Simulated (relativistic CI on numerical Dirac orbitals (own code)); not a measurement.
**Electric-dipole lines of Cm⁸⁹⁺**

Method of calculation: Dirac-Coulomb-Breit CI, KLI orbitals optimised for each configuration, QED by a radiative potential, unscaled Slater integrals (own radial code, finite nucleus).

CI space (outside the closed core 1s2): 2s²2p³, 2s2p⁴, 2p⁵, 2s²2p²3s, 2s²2p²3p, 2p⁴3s, 2s²2p²3d, 2p⁴3p, 2p⁴3d, 2s2p³3s, 2s2p³3p, 2s2p³3d, 2s²2p²4s, 2s²2p²4p, 2s²2p²4d, 2s²2p²4f. Levels of other configurations are missing.

```
λ vac (Å)                 Lower                 Upper   A (s⁻¹)        gf  Branching (%)
   0.5608     2s²2p³ ²P°3/2 [1]   2s²2p²4d ²D5/2 [80]  1.60e+15  4.53e-01           77.5
   0.5792     2s²2p³ ⁴S°3/2 [2]  2s²2p²3d ⁴P1/2 [138]  4.59e+15  4.62e-01           77.4
   0.5794     2s²2p³ ⁴S°3/2 [2]  2s²2p²3d ²F5/2 [137]  2.10e+15  6.34e-01           42.2
   0.5794     2s²2p³ ⁴S°3/2 [2]  2s²2p²3d ²D3/2 [136]  3.54e+15  7.12e-01           75.7
   0.5797     2s²2p³ ²P°1/2 [4]  2s²2p²3d ²D3/2 [139]  4.41e+15  8.89e-01           93.8
   0.5799     2s²2p³ ²D°5/2 [3]  2s²2p²3d ²F5/2 [137]  2.43e+15  7.34e-01           48.7
   0.5800     2s²2p³ ²D°5/2 [3]  2s²2p²3d ²F7/2 [134]  4.52e+15  1.82e+00           99.6
   0.5816     2s²2p³ ²P°3/2 [1]   2s²2p²3d ²P1/2 [52]  5.63e+15  5.71e-01           91.2
   0.5820     2s²2p³ ²P°3/2 [1]   2s²2p²3d ²D3/2 [50]  5.25e+15  1.07e+00           84.0
   0.5822     2s²2p³ ²P°3/2 [1]   2s²2p²3d ²D5/2 [49]  5.94e+15  1.81e+00           95.6
   0.5822       2s2p⁴ ⁴P5/2 [5]  2s2p³3d ⁴P°3/2 [169]  5.67e+15  1.15e+00           85.8
   0.5824       2s2p⁴ ⁴P5/2 [5]  2s2p³3d ⁴D°5/2 [166]  5.22e+15  1.59e+00           94.8
   0.5825       2s2p⁴ ²S1/2 [6]  2s2p³3d ²P°3/2 [187]  4.71e+15  9.57e-01           91.6
   0.5825       2s2p⁴ ²P3/2 [7]  2s2p³3d ²D°3/2 [188]  5.24e+15  1.07e+00           88.5
   0.5826       2s2p⁴ ⁴P5/2 [5]  2s2p³3d ⁴F°7/2 [164]  4.18e+15  1.70e+00           92.0
   0.5828       2s2p⁴ ²P3/2 [7]  2s2p³3d ²F°5/2 [184]  5.29e+15  1.62e+00           93.7
   0.5839       2s2p⁴ ⁴P5/2 [5]  2s2p³3d ⁴G°7/2 [156]  1.98e+15  8.10e-01           91.4
   0.6138     2s²2p³ ²D°5/2 [3]   2s2p³3p ²F7/2 [104]  1.65e+15  7.47e-01           96.7
   0.6145     2s²2p³ ²P°3/2 [1]    2s2p³3p ²D5/2 [33]  1.71e+15  5.79e-01           99.3
   0.7382     2s²2p³ ²P°3/2 [8]  2s²2p²3d ²D5/2 [160]  2.02e+15  9.91e-01           91.3
   0.7404     2s²2p³ ²P°3/2 [8]  2s²2p²3d ²P3/2 [152]  6.28e+15  2.06e+00           99.4
   0.7405     2s²2p³ ²P°3/2 [8]  2s²2p²3d ²D5/2 [151]  5.36e+15  2.65e+00           99.5
   0.7408     2s²2p³ ⁴S°3/2 [2]   2s²2p²3d ²D5/2 [58]  4.09e+15  2.02e+00           70.7
   0.7410     2s²2p³ ²D°5/2 [3]   2s²2p²3d ²F7/2 [60]  6.66e+15  4.39e+00          100.0
   0.7414     2s²2p³ ⁴S°3/2 [2]   2s²2p²3d ²F5/2 [56]  2.17e+15  1.07e+00           56.6
   0.7416     2s²2p³ ⁴S°3/2 [2]   2s²2p²3d ²P3/2 [55]  2.53e+15  8.33e-01           88.7
   0.7416     2s²2p³ ²D°5/2 [3]   2s²2p²3d ²D5/2 [58]  1.61e+15  7.96e-01           27.8
   0.7422     2s²2p³ ²D°5/2 [3]   2s²2p²3d ²F5/2 [56]  1.66e+15  8.20e-01           43.1
   0.7433     2s²2p³ ²P°3/2 [1]   2s²2p²3d ²D5/2 [20]  4.39e+15  2.18e+00          100.0
   0.7434       2s2p⁴ ⁴P5/2 [5]   2s2p³3d ⁴D°7/2 [79]  5.98e+15  3.96e+00           99.4
   0.7437       2s2p⁴ ⁴P5/2 [5]   2s2p³3d ⁴D°5/2 [78]  3.32e+15  1.65e+00           84.4
   0.7440     2s²2p³ ²P°1/2 [4]   2s²2p²3d ²P1/2 [62]  4.23e+15  7.02e-01           90.4
   0.7442     2s²2p³ ²P°1/2 [4]   2s²2p²3d ²D3/2 [61]  4.11e+15  1.36e+00           88.4
   0.7445       2s2p⁴ ²S1/2 [6]   2s2p³3d ²P°3/2 [87]  2.95e+15  9.79e-01           65.6
   0.7447       2s2p⁴ ²P3/2 [7]   2s2p³3d ²D°5/2 [86]  6.22e+15  3.11e+00           95.5
   0.7487       2s2p⁴ ²S1/2 [6]   2s2p³3d ²P°1/2 [83]  4.30e+15  7.23e-01           88.9
   2.1056  2s²2p²3p ²P°3/2 [18]   2s²2p²4d ²D5/2 [80]  4.57e+14  1.82e+00           22.2
   2.1406   2s²2p²3d ²D3/2 [19]  2s²2p²4f ²F°5/2 [82]  9.81e+14  4.05e+00           92.0
   2.2096     2s²2p³ ²D°5/2 [3]      2s2p⁴ ²D3/2 [12]  2.48e+14  7.27e-01           69.7
   2.2197     2s²2p³ ²P°3/2 [1]       2s2p⁴ ²P3/2 [7]  3.01e+14  8.90e-01           99.9
   2.2348   2s²2p²3d ²D5/2 [20]   2s2p³3d ²F°7/2 [85]  8.10e+14  4.85e+00           46.5
   2.2428       2s2p⁴ ²P3/2 [7]       2p⁵ ²P°3/2 [13]  2.94e+14  8.87e-01           66.1
   2.2549     2s²2p³ ²D°5/2 [3]      2s2p⁴ ²D5/2 [10]  1.38e+14  6.32e-01           93.3
   2.2556   2s²2p²3d ²D5/2 [20]  2s²2p²4f ²F°7/2 [84]  3.02e+14  1.84e+00           45.4
   7.7386   2s²2p²3s ²D5/2 [23]  2s²2p²3p ²F°7/2 [40]  2.29e+13  1.64e+00           64.0
```

Terms are leading LS components. Brackets give the number of a level in order of energy, since labels repeat. The list gives strong lines, with weight on those to low levels, without lines whose two gauges differ by over a factor of 2.5, among the lowest 200 of 359 levels, so that lines to higher ones, which can be the strongest, are missing. Levels whose partners in the same complex of configurations lie outside the list can be far off, and so can their lines. Rates are taken at the computed energies, electric ones in the length gauge.

At this charge energies of transitions that change n are usually good to better than 1 %, and those within a shell (Δn = 0) to a few per cent.

(1) From the table, what is the radiative lifetime of 2s²2p²4d ²D5/2?

Results:

(1) The listed rates from this level add up to about 2.06e+15 s⁻¹, 100 % of its decay; with all channels τ = 4.85e-16 s.

LS names give the leading component of a level, which can be under half, so a name can repeat, a term be missing and a line seem to break the LS rules.

The run behind this took 1.1 s (wall time) on one thread (processor not recorded).
